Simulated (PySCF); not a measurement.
# Unknown compound

Molecular formula: C6H6BrN. Simulated spectra:

$^{1}$H NMR (400 MHz, computed): δ 7.40 (d, 2H), 6.66 (d, 2H), 3.36 (br s, 2H).

$^{13}$C{$^{1}$H} NMR (computed): δ 153.1 (C), 140.0 (CH), 131.4 (C), 119.9 (CH).

All values are calculated (PySCF 2.14): B97-2/pcSseg-2 with gauge-including orbitals, PBE0-D3(BJ)/def2-TZVP geometry. Gas phase, one computed conformer, non-relativistic, averaged over atoms made equivalent by symmetry, fast rotation or ring inversion.

References, each an isolated molecule treated in the same way: TMS for $^{1}$H and $^{13}$C.

**Question.** Which candidate is it?
A. Nc1ccc(Br)cc1
B. Nc1cccc(Br)c1
C. Nc1ccccc1Br

**Answer.** A. 

- Rings plus π bonds: 4 (1 ring in the answer).
- 4 carbon signals for 6 carbons: some carbons are equivalent by symmetry or fast rotation.
- Carbon types of the structure: 2 × C, 4 × CH, leaving 2 H on heteroatoms.
- δC 153.1: aromatic carbon bearing nitrogen; an ipso carbon deshielded by its heteroatom.
- δC 140.0, 119.9: aromatic CH.
- δC 131.4: aromatic carbon bearing bromine.
- δH 7.40, 6.66: hydrogen on an aromatic CH.
- δH 3.36: hydrogen on an aniline-type nitrogen; exchangeable, gas-phase position.

The others: Nc1cccc(Br)c1 would give 6 carbon signals, not 4; Nc1ccccc1Br would give 6 carbon signals, not 4.

The calculation has no spin–orbit term, so carbons bonded to Br come out too deshielded (the heavy-atom effect is absent). OH and NH positions are those of a molecule without intermolecular hydrogen bonds; in solution they move with solvent, concentration and temperature, and exchange usually removes their couplings. Shifts are as computed. Against solution values, carbons near 30 ppm lie about +3 ppm off and those near 130 ppm about +7 ppm; carbons on Br a further +14 ppm. Of 1309 compounds with measured shifts, 239 miss one by over three times the rms of a fit or turn the order of signals round; such compounds aren't used in these exercises. Multiplicities follow the n + 1 count of equivalent neighbours, as no J values were calculated; m marks all less simple cases, F and P coupling included.

Run times: 3 timed runs behind this (B97-2/pcSseg-2 NMR shielding; inputs of 14 atoms) took 1.8 to 4.1 min of wall time each, on 2 threads of AMD EPYC or Intel Xeon at 2.5 GHz. The hosts were shared with other jobs, which can slow a run.
